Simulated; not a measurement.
The same group exchange along the group O, S, Se.

Gas-phase electronic energies from the program, PBE0-D4/def2-TZVP geometries. CCSD(T)/CBS adds triple-zeta CCSD(T) − MP2 to the extrapolated MP2 energy (def2 sets, frozen cores). This one scheme is used for every species. For Se outer-core shells are correlated without core-valence functions, which leaves a few kJ/mol of doubt a bond. Scalar relativity is left out up to krypton. Each species was taken in one conformer, which may not be the lowest.

```json
{"reaction": "`CCO[SiH2]C` + `CCCC(C)CC` → `CCCCC(C)CC` + `CCO[SiH3]`", "HF/CBS(def2) (eV)": "0.49", "MP2/CBS(def2) (eV)": "0.51"}
{"reaction": "`CCS[SiH2]C` + `CCCC(C)CC` → `CCCCC(C)CC` + `CCS[SiH3]`", "HF/CBS(def2) (eV)": "0.46", "MP2/CBS(def2) (eV)": "0.51"}
{"reaction": "`CC[Se][SiH2]C` + `CCCC(C)CC` → `CCCCC(C)CC` + `CC[Se][SiH3]`", "HF/CBS(def2) (eV)": "0.46", "MP2/CBS(def2) (eV)": "0.51"}
```

Problem. Give the CCSD(T)/CBS values in the same order. (Estimate.)

Solution. The program gave: 0.50, 0.49, 0.49 eV.

Largest T1 diagnostic: 0.010, for `CCO[SiH3]`.

Wall-clock times of runs on species here: PBE0-D4/def2-TZVP vibrational analysis (3 runs), 2 to 6.6 min each. They ran on 2 to 4 threads of Arm Neoverse V1 (where recorded). Some shared hosts; development build.
